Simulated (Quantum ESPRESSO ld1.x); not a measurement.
Md IV, 98 electrons, occupied as [Hg] 5f12 6p5 7s1 (not the ground configuration). Method: scalar-relativistic Kohn-Sham, LDA (Slater exchange, Perdew-Zunger correlation), spin-polarised, spherical densities, point nucleus; open shells are filled with parallel spins first; computed with ld1.x of Quantum ESPRESSO 7.5.

Unscreened Slater integrals over Kohn-Sham orbitals (hartree). They are taken over the spin-up orbitals.

\begin{tabular}{lr}
integral & value \\ \hline
F0(7s,7s) & 0.32275 \\
F0(7s,5f) & 0.40481 \\
G3(7s,5f) & 0.025226 \\
F0(7s,6p) & 0.38565 \\
G1(7s,6p) & 0.047579 \\
F0(7s,6s) & 0.39753 \\
G0(7s,6s) & 0.019185 \\
F0(5f,5f) & 0.89153 \\
F2(5f,5f) & 0.44362 \\
F4(5f,5f) & 0.29029 \\
F6(5f,5f) & 0.21342 \\
F0(5f,6p) & 0.68382 \\
F2(5f,6p) & 0.29431 \\
G2(5f,6p) & 0.18118 \\
G4(5f,6p) & 0.13571 \\
F0(5f,6s) & 0.79745 \\
G3(5f,6s) & 0.24148 \\
F0(6p,6p) & 0.59770 \\
F2(6p,6p) & 0.32784 \\
F0(6p,6s) & 0.65590 \\
G1(6p,6s) & 0.39861 \\
F0(6s,6s) & 0.74532 \\
\end{tabular}

Derived for the open shells (J is the average intra-shell exchange parameter used in DFT+U). 5f: F4/F2 = 0.654, F6/F2 = 0.481, J = (286 F2 + 195 F4 + 250 F6)/6435 = 0.03680 hartree. 6p: J = F2/5 = 0.06557 hartree.

The calculation behind this took 2.2 s of wall time on one thread (processor not recorded).
